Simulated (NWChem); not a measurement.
```csv
,SMILES,formula,geometry optimised at
A,[NH]=[Mo](=[S])([Cl])[Cl],MoNHSCl2,PBE0/def2-SVP
B,O1[Si@H](C[SiH2]1)Cl,CH5ClOSi2,PBE0/def2-SVP
C,[OH2]->[AuH],AuH3O,PBE-D3(BJ)/def2-SVP
D,[SiH3][Si][SiH3],"Si3H6, singlet",PBE0/def2-SVP
```

Task: Rank by dipole moment, lowest first, as NWChem gives it at LDA (Slater exchange, VWN5)/def2-SVP; def2 core potentials past Kr. Flexible species stand in one conformer each, which need not be the lowest.

Result: D (0.11 D), A (1.89 D), B (2.23 D), C (4.74 D)
